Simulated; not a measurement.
`CO[SiH](N)Cl` + HCl → `CO[SiH](Cl)Cl` + NH₃ at 298.15 K and 1 bar (ligand exchange at the Si–N bond).

Calculated with an electronic-structure code (gas phase, PBE0-D4/def2-TZVP geometries, no zero-point term in ΔE). CBS: MP2 limit from def2 TZ/QZ plus the TZ coupled-cluster correction, frozen cores. This one scheme is used for every species. Each species was taken in one conformer, which may not be the lowest.

```csv
species,CCSD(T)/CBS energy (Eh),H − E (kJ/mol),S (J/(mol·K))
`CO[SiH](N)Cl`,-920.52349,231.7,369.8
HCl,-460.38127,26.6,186.8
`CO[SiH](Cl)Cl`,-1324.41131,166.5,360.8
NH₃,-56.50880,100.5,192.4
```

H − E and S are ideal-gas, rigid-rotor, harmonic terms from PBE0-D4/def2-TZVP, for one conformer and one mirror image of each species. 1 Eh = 2625.50 kJ/mol, R = 8.31446 J/(mol·K).

By hand: ΔE, ΔH, ΔS and ΔG.

ΔE = (-1324.41131) + (-56.50880) − (-920.52349) − (-460.38127) = -0.01535 Eh = -40.3 kJ/mol. Δ(H − E) = 166.5 + 100.5 − 231.7 − 26.6 = 8.7, so ΔH = -31.6 kJ/mol. ΔS = 360.8 + 192.4 − 369.8 − 186.8 = -3.4 J/(mol·K). ΔG = -31.6 − 298.15 × (-3.4)/1000 = -30.6 kJ/mol.

By hand: the equilibrium constant, and the temperature at which ΔG would vanish if ΔH and ΔS stayed fixed.

log₁₀ K = −ΔG/(RT ln 10) = 5.4. ΔG = 0 at ΔH/ΔS = 9294 K, far beyond where these terms or the molecules hold.

The number of gas molecules stays the same, so ΔS is small and ΔH decides. A doubt of 5 kJ/mol in ΔE shifts log₁₀ K by 0.9 here. Other conformers and mirror images would add mixing entropy, several J/(mol·K) or more a flexible species. Modes under 60 cm⁻¹, often nearly free rotors, make the harmonic entropy too high. These are equilibria of isolated gas molecules and say nothing of rates. Largest T1 diagnostic: 0.010 (customary marks: 0.02 for closed shells, 0.045 for open ones).

Wall-clock times of runs on species here (2 to 11 atoms): PBE0-D4/def2-TZVP relaxation (4 runs), 0.65 to 87 s each; PBE0-D4/def2-TZVP vibrational analysis (4 runs), 1.5 s to 2.7 min each. They ran on 2 to 4 threads of AMD EPYC 7R13 or Arm Neoverse V1 (where recorded). Some hosts were shared, so the times are rough. The program was a development build.
